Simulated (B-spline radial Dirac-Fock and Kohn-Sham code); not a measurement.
**Form factor and incoherent scattering function of Sg**

System: neutral seaborgium, 1s2 2s2 2p6 3s2 3p6 3d10 4s2 4p6 4d10 4f14 5s2 5p6 5d10 5f14 6s2 6p6 6d3 7s2 7p1 (an excited configuration).

These are calculated numbers from a radial B-spline solver; the model is Dirac-Fock densities. f₀ is the Fourier transform of the spherical electron density, S the Waller-Hartree incoherent function, and s = sin θ/λ.

```tsv
s (Å⁻¹)	f₀	S
0	106.000	0.000
0.05	104.294	2.083
0.1	100.347	5.835
0.15	95.644	9.429
0.2	90.786	12.754
0.25	85.969	15.879
0.3	81.277	18.770
0.35	76.773	21.450
0.4	72.517	23.988
0.45	68.550	26.422
0.5	64.894	28.749
0.6	58.499	33.071
0.7	53.196	37.027
0.8	48.779	40.710
0.9	45.056	44.134
1	41.873	47.303
1.1	39.106	50.252
1.2	36.658	53.017
1.4	32.425	58.020
1.6	28.773	62.229
1.8	25.536	65.661
2	22.690	68.515
2.5	17.410	74.350
3	14.399	79.279
3.5	12.597	83.443
4	11.167	86.775
5	8.556	91.431
6	6.607	94.550
```

f₀ starts at the number of electrons, 106, and has fallen to half at s ≈ 0.70 Å⁻¹. The sum of ⟨r²⟩ over the electrons is 100.7 bohr². It fixes the forward electron scattering factor, f_e(0) = (a₀/3)Σ⟨r²⟩ = 17.772 Å.
